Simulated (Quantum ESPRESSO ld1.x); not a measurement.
All-electron atom: the americium ion Am52+ in [Kr] 4d7 (the NIST ground configuration).

Method: scalar-relativistic Kohn-Sham, LDA (Slater exchange, VWN5 correlation), spin-polarised, spherical densities, point nucleus; open shells are filled with parallel spins first; computed with ld1.x of Quantum ESPRESSO 7.5.

Energy parts (eV):
part                      energy
total                  -773554.9
kinetic                 934171.9
electron-nucleus      -1854322.2
Hartree                 156793.0
exchange-correlation    -10197.6

Orbitals (lengths in bohr, moments of r in powers of bohr; <r^-3> diverges for s and p1/2):
orbital,occ.,eigenvalue (eV),<r^-3>
1s up,1,-128230,-
1s down,1,-128230,-
2s up,1,-26431.4,-
2s down,1,-26427.0,-
2p up,3,-22165.3,54540
2p down,3,-22161.3,54550
3s up,1,-8663.34,-
3s down,1,-8660.33,-
3p up,3,-7481.78,13720
3p down,3,-7478.54,13720
3d up,5,-6533.27,1480
3d down,5,-6529.14,1480
4s up,1,-3901.20,-
4s down,1,-3891.62,-
4p up,3,-3475.66,4516
4p down,3,-3466.29,4510
4d up,5,-3100.94,478.7
4d down,2,-3091.49,478.3

The highest occupied level is 4d down at -3091.5 eV. Summed over all electrons, <r^2> = 1.922 bohr^2, which gives a Langevin (diamagnetic) susceptibility term of -1.52 x 10^-6 cm^3/mol. The density falls to 0.001 e/bohr^3 at r = 0.84 bohr. For comparison, the ionisation energy in NIST's Atomic Spectra Database is 3101 eV (theoretical). In exact Kohn-Sham theory the highest level is minus the ionisation energy; the functional's error, spin-orbit coupling or QED terms that a run lacks, the filling of open shells and the uncertainty of a tabulated value can all part the two.

Beside tabulated values, note that scalar-relativistic runs lack spin-orbit coupling.

Cost: the run behind this took 0.91 s on one thread (processor not recorded).
